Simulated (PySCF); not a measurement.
# Mayer bond orders and bond lengths

Species: C3H10GeO2.
Numbering: `[CH3:1][CH2:2][O:3][CH2:4][O:5][GeH3:6]` (hydrogens: H7, H8, H9 on C1; H10, H11 on C2; H12, H13 on C4; H14, H15, H16 on Ge6)

Structure used (PBE0-D3(BJ)/def2-SVP), in Å, numbered top down from 1:
```xyz
16
C3H10GeO2 angstrom
C     -2.537   -0.574   -0.362
C     -1.198    0.058   -0.686
O     -0.234   -0.134    0.318
C      0.306   -1.424    0.420
O      1.581   -1.338    0.922
Ge     2.566    0.087    0.428
H     -2.906   -0.214    0.611
H     -3.281   -0.318   -1.131
H     -2.470   -1.672   -0.316
H     -1.307    1.148   -0.789
H     -0.815   -0.326   -1.654
H     -0.292   -2.052    1.110
H      0.289   -1.899   -0.590
H      2.430    0.301   -1.093
H      2.173    1.346    1.212
H      3.989   -0.360    0.795
```

Bond orders from the PBE0/pcSseg-1 density (PySCF). One conformer (not necessarily the lowest) at the PBE0-D3(BJ)/def2-SVP geometry, without solvent, vibrations or thermal averaging. The calculation is non-relativistic, for germanium too.

(1) How far do the computed orders between heavy atoms stray from the drawn ones?

(2) Set the Mayer orders of the bonds beside their lengths.

Results:

(1) The largest departure is 0.225, at O5–Ge6 (drawn single, 0.775). Drawn single, order below 0.88: O5–Ge6 (0.775).

(2) 
```tsv
bond	drawn as	length (Å)	Mayer order
C1–C2	single	1.516	1.052
C2–O3	single	1.405	0.913
O3–C4	single	1.402	0.897
C4–O5	single	1.373	0.993
O5–Ge6	single	1.802	0.775
C1–H7	single	1.100	0.959
C1–H8	single	1.101	0.961
C1–H9	single	1.101	0.961
C2–H10	single	1.101	0.956
C2–H11	single	1.109	0.941
C4–H12	single	1.108	0.944
C4–H13	single	1.116	0.932
Ge6–H14	single	1.542	0.923
Ge6–H15	single	1.535	0.932
Ge6–H16	single	1.536	0.944
```

By pair of heavy elements: C–O: lowest O3–C4 (0.897, 1.402 Å), highest C4–O5 (0.993, 1.373 Å).

Problem. Sum the orders of all bonds at each heavy atom with more than one neighbour and set the sums beside the valence in the SMILES.

Solution. C1 3.933 (drawn 4), C2 3.862 (drawn 4), O3 1.810 (drawn 2), C4 3.766 (drawn 4), O5 1.768 (drawn 2), Ge6 3.574 (drawn 4). Orders between atoms that aren't bonded are not in these sums.

The Mayer order sums products of elements of PS (density times overlap matrix) between the two atoms' basis functions, so it depends on the basis set.

Run time: the PBE0/pcSseg-1 NMR shielding run behind this (16 atoms in its input) took 20 s on one thread (processor not recorded).
